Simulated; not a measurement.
Values are calculated unless marked as measured or tabulated.
The nuclear charge of neutral uranium is varied continuously with 92 electrons held in [Rn] 5f3 6d1 7s2. Code: a radial shooting solver on a logarithmic mesh with Libxc functionals. Model: scalar-relativistic Kohn-Sham, LDA (Slater exchange, Perdew-Wang correlation), spin-unpolarised, spherical densities, point nucleus. By the Hellmann-Feynman theorem dE/dZ = E(electron-nucleus)/Z, the electronic potential at the nucleus. The scalar-relativistic energy here is not variational (the density holds large components alone), so the two differ by a part that grows with Z.

Z,E (hartree),E(electron-nucleus)/Z (hartree),HOMO,e(HOMO) (eV),<r> HOMO (bohr)
91.8,-27809.3527,-767.182,6d,-1.257,3.478
91.9,-27887.1544,-768.602,6d,-1.847,3.365
92,-27965.1029,-770.023,6d,-2.470,3.268
92.1,-28043.1984,-771.445,6d,-3.123,3.182
92.2,-28121.4409,-772.868,6d,-3.803,3.105
92.3,-28199.8306,-774.292,6d,-4.508,3.036
92.4,-28278.3676,-775.717,6d,-5.238,2.973
92.5,-28357.0521,-777.143,6d,-5.990,2.915
92.6,-28435.8842,-778.571,6d,-6.764,2.861
92.7,-28514.8640,-780.000,6d,-7.559,2.811
92.8,-28593.9919,-781.431,6d,-8.373,2.765
92.9,-28673.2678,-782.863,6d,-9.208,2.721
93,-28752.6921,-784.297,6d,-10.060,2.680

The central difference of E at Z = 92 is -780.220 hartree, to compare with the third column; the second derivative is -14.7 hartree.

Timing: 13 timed runs behind this needed 0.2 to 0.24 s of wall time each (median 0.21 s), on one thread (processor not recorded).
